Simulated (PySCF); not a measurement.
# CH7ClGe2O

The system: CH7ClGe2O, a small molecule; neutral, singlet. The structure, one conformer, was relaxed in the gas phase by PBE0-D3(BJ)/def2-SVP. No frequency run checks that it is a minimum.

SMILES: Cl[CH]([GeH3])[O][GeH3]

```xyz
12

C    -0.249    0.455    0.286
Ge   -2.206    0.332    0.024
O     0.341   -0.673   -0.199
Ge    2.144   -0.862   -0.186
Cl    0.328    1.967   -0.598
H     0.023    0.672    1.335
H    -2.873    1.597    0.587
H    -2.470    0.200   -1.481
H    -2.723   -0.911    0.772
H     2.331   -2.383   -0.190
H     2.734   -0.208   -1.440
H     2.657   -0.208    1.109
```
(Å; atoms numbered from 1)

Shieldings: GIAO PBE0/pcSseg-1. Shifts are against computed references at the same level: C TMS (σ 184.4 ppm), H TMS (σ 31.27 ppm). Core levels by delta-SCF with SCAN, pcX-2 on the ionised atom and pcseg-1 elsewhere, spin-free X2C (2p3/2 is the spin-free 2p value less a third of a first-order spin-orbit splitting); from the vacuum level, for chosen atoms.

(1) Give the NMR and core-level values of the distinct atoms.

(2) By CAM-B3LYP/def2-SVPD (TDDFT singlets, Tamm-Dancoff triplets, ionisation by delta-SCF), where does absorption start, and what does vertical ionisation take?

## Answers

(1) 
| atoms | bonded to | σ (ppm) | δ (ppm) | core level (eV) |
| --- | --- | --- | --- | --- |
| C1 | 1 Cl + 1 Ge + 1 O + 1 H | 86.7 | 97.7 | 1s 293.14 |
| Ge2 | 1 C + 3 H | 1532.6 | - | - |
| O3 | 1 C + 1 Ge | 255.4 | - | 1s 538.17 |
| Ge4 | 1 O + 3 H | 1399.3 | - | - |
| Cl5 | 1 C | 701.5 | - | 2p3/2 205.37 |
| H6 | 1 C | 25.22 | 6.05 | - |
| H7 H8 H9 | 1 Ge | 27.13 | 4.13 | - |
| H10 H11 H12 | 1 Ge | 26.21 | 5.06 | - |

Values are those of this one static structure, with the three H of a rotating XH3 group averaged; atoms that internal rotation interchanges would show their mean in an NMR spectrum.

(2) The lowest singlet lies at 6.36 eV (f 0.009), the strongest of the first 6 at 7.76 eV (f 0.129), the lowest triplet at 5.79 eV; vertical ionisation takes 9.82 eV.

Shieldings and excitations lack spin-orbit coupling, which matters at and next to atoms heavier than Zn.

The 3 runs behind this took 5.3 min in all, one thread each of Arm Neoverse V1 on a shared host, launched as `OMP_NUM_THREADS=1 python cluster_run.py task.json out`.
